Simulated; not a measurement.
**Ligand exchange: Si(CH3)(NH2)3 + SiH4 → Si(CH3)(NH2)2(SiH3) + NH3**

Gas-phase species: Si(CH3)(NH2)3, singlet; SiH4 (silane) `[SiH4]`, singlet; Si(CH3)(NH2)2(SiH3), singlet; NH3 (ammonia) `N`, singlet. The partners trade NH2 for SiH3: Si–NH2 and H–SiH3 bonds give way to Si–SiH3 and H–NH2.

Shapes, held fixed at every level: PBE0-D4/def2-TZVP. Flexible molecules stand in one conformer, not always the lowest. Programs: an electronic-structure code. Electronic energies: no zero-point or thermal term.

```tsv
level	kind	ΔE (kJ/mol)	less CCSD(T)/CBS estimate
B3LYP-D4/def2-TZVPP	global hybrid	+74.7	-2.2
PBE0-D4/def2-TZVPP	global hybrid	+63.6	-13.3
wB97X-V/def2-TZVPP	range-separated hybrid	+76.4	-0.5
MP2/def2-TZVPP	perturbation theory	+84.5	+7.6
CCSD(T)/def2-TZVPP	coupled cluster or CI	+78.8	+1.9
CCSD/def2-TZVPP	coupled cluster or CI	+81.7	+4.8
CCSD(T)/CBS estimate	coupled cluster or CI	+76.9	0.0
```

The highest level, CCSD(T)/CBS estimate, gives ΔE = +76.9 kJ/mol; the levels span +63.6 to +84.5. The column of differences is taken from that level and isn't an error. No measured value is set beside it here. The CBS estimate extrapolates MP2 from def2-TZVPP and def2-QZVPP and adds CCSD(T) − MP2 in the triple-zeta set, cores frozen.

Cost: 23 timed runs behind this (inputs of 4 to 15 atoms) took 0.45 s to 2.9 min of wall time each (median 3.1 s), on 2 to 4 threads of AMD EPYC 7R13 or Intel Xeon at 2.8 GHz (where recorded), plus one NVIDIA H100 GPU for 5 of the runs. Some hosts and some GPUs were shared, so the times are rough. The program was a development build.
